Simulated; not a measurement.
Input (wB97X-V/def2-TZVP):

Input:
```yaml
crystal:
  periodic: [false, false, false]
  atoms:
    - {symbol: In, position_ang: [0.00000000, 0.00000000, 0.00000000]}
    - {symbol: F, position_ang: [-0.00000000, -0.00000000, -1.85519970]}
    - {symbol: F, position_ang: [0.00000000, 0.00000000, 1.85519970]}
basis:
  gaussian:
    orbitals: def2-TZVP
hamiltonian:
  xc: {name: wB97X-V}
total_charge: 1
relax: {f_tol: 0.003, max_steps: 100}
```

End of the output:

```
185 factors; integrals over basis functions are off by at most 1.4e-5 eV
mean field: 0.43 GiB planned
mean field evaluation 1: about -10583.6580 eV, gradient 1.1e2 eV
mean field evaluation 2: about -10556.7263 eV, gradient 1.7e2 eV
mean field evaluation 4: about -10599.5977 eV, gradient 2.1e0 eV
mean field evaluation 8: about -10599.6068 eV, gradient 2.4e-2 eV
mean field evaluation 16: about -10599.6489 eV, gradient 3.6e-6 eV
mean field -10599.64894253 eV, -389.5299139379 hartree, gradient 3.5e-6 eV, S^2 0.000000; 0 other end points of the search recorded, 0 dependent functions left out
the calculation of the forces begins
reference -10599.64894048 eV, -389.5299138625 hartree; 19, 19 occupied and 93, 93 virtual orbitals, 764 factors
relax step   1: F+E_penalty+E_count = -10599.64894253 eV  Δ(F+E_penalty+E_count) = +0.000e0 eV  max|allowed force component| = 3.904e-1 eV/Å  Δτ_max = 0.0000 Å  (30 SCF iters, accepted)
these checks for a lower state are left out or cut short: starts, cluster_reference, orbital_swaps, neighbouring_geometries, increment
integrals: 0.05 GiB planned
764 factors; their error is unknown
integrals: 0.08 GiB planned
185 factors; integrals over basis functions are off by at most 1.4e-5 eV
mean field: 0.43 GiB planned
mean field -10599.65391027 eV, -389.5300964988 hartree, gradient 1.5e-5 eV, S^2 0.000000; 0 other end points of the search recorded, 0 dependent functions left out
the calculation of the forces begins
reference -10599.65390821 eV, -389.5300964232 hartree; 19, 19 occupied and 93, 93 virtual orbitals, 764 factors
relax step   2: F+E_penalty+E_count = -10599.65391027 eV  Δ(F+E_penalty+E_count) = -4.968e-3 eV  max|allowed force component| = 6.115e-2 eV/Å  Δτ_max = 0.0109 Å  (34 SCF iters, accepted)
these checks for a lower state are left out or cut short: starts, cluster_reference, orbital_swaps, neighbouring_geometries, increment
integrals: 0.05 GiB planned
764 factors; their error is unknown
integrals: 0.08 GiB planned
185 factors; integrals over basis functions are off by at most 1.4e-5 eV
mean field: 0.43 GiB planned
mean field evaluation 32: about -10599.6540 eV, gradient 1.5e-5 eV
mean field -10599.65403037 eV, -389.5301009125 hartree, gradient 1.5e-5 eV, S^2 0.000000; 0 other end points of the search recorded, 0 dependent functions left out
the calculation of the forces begins
reference -10599.65402831 eV, -389.5301008369 hartree; 19, 19 occupied and 93, 93 virtual orbitals, 764 factors
relax step   3: F+E_penalty+E_count = -10599.65403037 eV  Δ(F+E_penalty+E_count) = -1.201e-4 eV  max|allowed force component| = 8.536e-4 eV/Å  Δτ_max = 0.0020 Å  (34 SCF iters, accepted)
integrals: 0.05 GiB planned
764 factors; their error is unknown
integrals: 0.08 GiB planned
185 factors; integrals over basis functions are off by at most 1.4e-5 eV
mean field: 0.43 GiB planned
mean field -10599.65403037 eV, -389.5301009125 hartree, gradient 1.7e-5 eV, S^2 0.000000; 1 other end points of the search recorded, 0 dependent functions left out
the calculation of the forces begins
reference -10599.65402831 eV, -389.5301008369 hartree; 19, 19 occupied and 93, 93 virtual orbitals, 764 factors
Total energy: -10599.65402831 eV, -389.5301008369 hartree
Atom 0 at    -0.000000    -0.000000     0.000000 Å, force    -0.000000    -0.000000    -0.000000 eV/Å
Atom 1 at     0.000000     0.000000    -1.842285 Å, force    -0.000000     0.000000    -0.000854 eV/Å
Atom 2 at     0.000000     0.000000     1.842285 Å, force    -0.000000    -0.000000     0.000854 eV/Å
Dipole moment:     0.000000    -0.000000    -0.000000 e Å
```
